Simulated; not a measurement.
A set of 12 reactions (hydrolysis), with CCSD(T)/CBS values in kJ/mol:

```
                                                       reaction      ΔE
        `[Br][Ga]([Br])[Br]` + H₂O → `[OH][Ga]([Br])[Br]` + HBr    68.1
                    `C[Si](C)(O)P` + H₂O → `C[Si](C)(O)O` + PH₃   -91.2
              `C=C[SiH2][AsH2]` + H₂O → `C=C[SiH2]O` + `[AsH3]`   -54.5
                     `CC[SiH2][TeH]` + H₂O → `CC[SiH2]O` + H₂Te   -18.6
      `[CH3][In]([Br])[Br]` + H₂O → `[CH3][In]([OH])[Br]` + HBr   105.0
         `C=C[SiH2][SiH](O)O` + H₂O → `C=C[SiH2]O` + `O[SiH2]O`  -100.3
              `C=C[SiH2][AsH2]` + H₂O → `O[AsH2]` + `C=C[SiH3]`    74.0
      `C[O][Ga]([SH])[SH]` + H₂O → `[OH][Ga]([SH])[SH]` + CH₃OH     2.7
           `[F][GeH2][SiH2]S` + H₂O → `[OH][GeH2][SiH2]S` + H–F    24.7
      `C=C[SiH](O)O[SiH2]O` + H₂O → `C=C[SiH](O)O` + `O[SiH2]O`    20.7
`C[SiH2][Al]([CH3])[Cl]` + H₂O → `C[SiH2][Al]([CH3])[OH]` + HCl    34.5
                          `[SiH3]C1CC1` + H₂O → `OC1CC1` + SiH₄    86.0
```

Program: an electronic-structure code. Geometries: PBE0-D4/def2-TZVP. ΔE: electronic, gas phase. CCSD(T)/CBS adds triple-zeta CCSD(T) − MP2 to the extrapolated MP2 energy (def2 sets, frozen cores). This one scheme is used for every species. DFT in def2-TZVPP. B3LYP here is the variant with VWN-RPA as its local correlation; programs differ in this. Elements past krypton have def2 core potentials. For As, Br, Ga, Ge, In, Te outer-core shells are correlated without core-valence functions, which leaves a few kJ/mol of doubt a bond. Scalar relativity is left out up to krypton. One conformer a species, not always the lowest.

Problem. Give the mean, mean absolute and largest difference (level minus CCSD(T)/CBS, kJ/mol) for: PBE-D4, r2SCAN-D4, ωB97X-V, B2PLYP, r2SCAN, PBE0, B3LYP, HF/def2-TZVPP, MP2/def2-TZVPP, CCSD/def2-TZVPP, CCSD(T)/def2-TZVPP, HF/CBS(def2), MP2/CBS(def2), CCSD/CBS(def2). (An estimate is asked.)

Solution. Computed: 
```csv
level,mean,mean absolute,largest
PBE-D4,2.1,7.3,22.3
r2SCAN-D4,-3.3,4.5,-10.4
ωB97X-V,-5.6,6.6,-14.7
B2PLYP,-8.1,9.1,-14.5
r2SCAN,-4.4,5.6,-11.6
PBE0,-0.4,5.0,-12.5
B3LYP,-9.8,11.8,-19.5
HF/def2-TZVPP,-12.2,18.8,-33.4
MP2/def2-TZVPP,-2.1,2.7,-9.0
CCSD/def2-TZVPP,-5.8,6.0,-13.3
CCSD(T)/def2-TZVPP,-4.5,4.5,-9.5
HF/CBS(def2),-12.5,19.0,-34.9
MP2/CBS(def2),2.4,4.2,10.2
CCSD/CBS(def2),-1.3,2.3,-4.5
```

The largest T1 diagnostic in the set is 0.013, for `C[O][Ga]([SH])[SH]` (customary mark 0.02).

CCSD(T)/CBS is a level of theory with its own doubt, and the functionals carry their triple-zeta basis error, so these figures describe this set and don't rank the functionals.

Wall-clock times of runs on species here (2 to 15 atoms): PBE-D4/def2-TZVPP single point (33 runs), 0.2 to 5.5 s each on 2 to 4 threads, plus one NVIDIA H100 GPU for 2 of the runs; r2SCAN-D4/def2-TZVPP single point (33 runs), 0.45 to 10 s each on 2 to 4 threads, plus one NVIDIA H100 GPU for 2 of the runs; PBE0-D4/def2-TZVP relaxation (33 runs), 0.65 s to 1.7 min each on 2 to 4 threads, plus one NVIDIA H100 GPU for 4 of the runs; PBE0-D4/def2-TZVP vibrational analysis (25 runs), 0.8 s to 4.7 min each on 2 to 4 threads, plus one NVIDIA H100 GPU for one of the runs. They ran on various AMD EPYC, Arm Neoverse and Intel Xeon processors (where recorded). Some hosts and some GPUs were shared with other jobs. The program was a development build.
